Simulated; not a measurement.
Calculation: frozen-core SC-NEVPT2@CASSCF(2e,2o)/aug-cc-pVTZ // PBE0-D3(BJ)/def2-TZVPD.

Input:
```yaml
crystal:
  periodic: [false, false, false]
  atoms:
    - { symbol: C, position_ang: [1.967842, 0.392686, -0.074481] }
    - { symbol: Al, position_ang: [0.197318, 0.870079, 0.778731] }
    - { symbol: Si, position_ang: [-1.840353, -0.316552, 0.118358] }
    - { symbol: H, position_ang: [2.234139, -0.653379, 0.115674] }
    - { symbol: H, position_ang: [1.941038, 0.543632, -1.159759] }
    - { symbol: H, position_ang: [2.774362, 1.016458, 0.325525] }
    - { symbol: H, position_ang: [-3.038219, 0.197553, 0.873879] }
    - { symbol: H, position_ang: [-1.930161, -1.814309, 0.345838] }
    - { symbol: H, position_ang: [-2.305965, -0.23617, -1.323765] }
basis:
  gaussian: { orbitals: aug-cc-pVTZ }
correlation:
  method: sc_nevpt2
  active_space: { window: { electrons: 2, orbitals: 2 } }
total_charge: -1
magnetization:
  spin_polarized: false
  initial_magnetization: 2
```

Output:

```
WARN dft: RAYON_NUM_THREADS=2 ignored (pool sized by the plan → 2); use --threads N
Functional definition: HF
1592 factors; integrals over basis functions are off by at most 1.2e-3 eV
mean field evaluation 1: about -15567.7534 eV, gradient 2.1e1 eV
mean field evaluation 2: about -15567.7599 eV, gradient 2.1e1 eV
mean field evaluation 4: about -15570.6829 eV, gradient 3.3e0 eV
mean field evaluation 8: about -15570.7686 eV, gradient 7.5e-1 eV
mean field evaluation 16: about -15570.8233 eV, gradient 2.6e-6 eV
mean field evaluation 32: about -15570.7605 eV, gradient 2.0e0 eV
mean field evaluation 64: about -15570.8085 eV, gradient 3.6e-1 eV
mean field -15570.82330593 eV, -572.2172022097 hartree, gradient 2.6e-6 eV, S^2 2.000000; 7 other end points of the search recorded, 0 dependent functions left out
reference -15570.82330593 eV, -572.2172022097 hartree; 21, 19 occupied and 263, 265 virtual orbitals, 1592 factors
state -15570.82330593 eV, -572.2172022097 hartree
state -15570.82330593 eV, -572.2172022097 hartree; corrected -15581.41794978 eV, -572.6065481899 hartree
Total energy: -15581.41794978 eV, -572.6065481899 hartree
```
